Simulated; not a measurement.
Results of a calculation; reference values are marked as such.
Kinetic energies: the exact non-interacting value of the Kohn-Sham orbitals and orbital-free approximations, as 100 (|E| - |E exact|)/|E exact|, negative where the magnitude is too small. Species: P3+ [Ne] 3s2; H 1s1. Code: a radial shooting solver on a logarithmic mesh with Libxc functionals. Model: non-relativistic Kohn-Sham, r2SCAN, spin-polarised, spherical densities, point nucleus; meta-GGA in the generalised Kohn-Sham scheme. Every spin shell is full or empty, so the densities are truly spherical. Functionals are evaluated on that one density, not self-consistently.

| functional | P3+ | H |
|---|---|---|
| exact (hartree) | 338.612 | 0.500173 |
| Thomas-Fermi | -7.40 | -8.64 |
| von Weizsacker | -37.43 | 0.00 |
| TF + vW/9 | -0.45 | +2.47 |
| LC94 | +0.22 | +2.00 |
| Thakkar | +0.04 | +2.21 |
| Pearson | -1.61 | -2.57 |
| LKT | +31.88 | +62.18 |
| Ernzerhof | +0.23 | +6.26 |

Of two timed runs behind this, the shorter took 0.04 s of wall time and the longer 0.1 s, on one thread (processor not recorded).
